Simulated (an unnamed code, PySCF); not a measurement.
H$_{5}$AsSi, triplet, at the geometry of the source list (a higher spin typed on purpose: for a closed-shell molecule this is an excited state), with bond 4-1 at 2.4 times its length. Base run: PySCF with CASSCF(2,4)/cc-pVDZ.

Input for PySCF:
```python
from pyscf import gto, scf, mcscf
import numpy

mol = gto.Mole()
mol.atom = '''
    Si   -0.82830000    0.08170000   -0.09000000
    As    1.41170000   -0.16740000   -0.65830000
    H    -1.65920000   -0.68770000   -1.02620000
    H    -1.78062000    3.46114000   -0.37296000
    H    -1.18180000   -0.35980000    1.26670000
    H     1.63660000   -1.22870000    0.38460000
    H     1.84620000    0.87210000    0.33100000
'''
mol.basis = 'cc-pvdz'
mol.spin = 2
mol.verbose = 4
mol.build()

mf = scf.ROHF(mol)
mf.kernel()
mc = mcscf.CASSCF(mf, 4, 2)
mc.fix_spin_(ss=2.0)
mc.kernel()
occ = numpy.linalg.eigvalsh(mc.fcisolver.make_rdm1(mc.ci, mc.ncas, mc.nelecas))[::-1]
ss = mc.fcisolver.spin_square(mc.ci, mc.ncas, mc.nelecas)[0]
print('natural occupations', occ.round(4), ' <S^2>', round(ss, 4))
```

Programs used: unnamed code, PySCF; a row that names a program was run with it.

The base run was repeated with changes; each row names its change, and settings that it needs were set with it.

```
change                                                ΔE vs base (mEh)                      natural occupations  <S^2> of the state
----------------------------------------------------  ----------------  ---------------------------------------  ------------------
base                                                             0.000                      1.00 1.00 0.00 0.00                2.00
correction = SC-NEVPT2                                          -238.4                      1.00 1.00 0.00 0.00                2.00
code = unnamed                                                   -0.072                                        -                   -
active space = 4 electrons, 5 orbitals                             [?]                                      [?]                2.00
active space = 2 electrons, 3 orbitals                           0.000                           1.00 1.00 0.00                2.00
orbitals = fixed (CASCI); correction = SC-NEVPT2                -238.4                      1.00 1.00 0.00 0.00                2.00
code = unnamed; correction = SC-NEVPT2, all electrons               [?]                                        -                   -
solver = newton                                                  0.000                      1.00 1.00 0.00 0.00                2.00
orbitals = fixed (CASCI)                                         0.000                      1.00 1.00 0.00 0.00                2.00
active space = 6 electrons, 8 orbitals                         -39.574  1.97 1.96 1.00 1.00 0.03 0.02 0.01 0.00                2.00
active space = 10 electrons, 9 orbitals                            [?]                                      [?]                2.00
```

### Question
What belongs in the gaps?

### Answer

- active space = 4 electrons, 5 orbitals, ΔE vs base (mEh): -15.239
- active space = 4 electrons, 5 orbitals, natural occupations: 1.97 1.00 1.00 0.02 0.01
- code = unnamed; correction = SC-NEVPT2, all electrons, ΔE vs base (mEh): -236.3
- active space = 10 electrons, 9 orbitals, ΔE vs base (mEh): -46.775
- active space = 10 electrons, 9 orbitals, natural occupations: 1.99 1.98 1.97 1.97 1.00 1.00 0.03 0.03 0.02

Active orbitals are taken around the Fermi level unless the row says otherwise; CASSCF can end in different local minima, and two programs can end on different orbitals. State-averaged rows give the lowest state.

Open shells are given as the SCF converged; they aren't shown to be the lowest states, and a large step between rows can be another state.

The unnamed code warned in this series: the state or the total is in doubt.
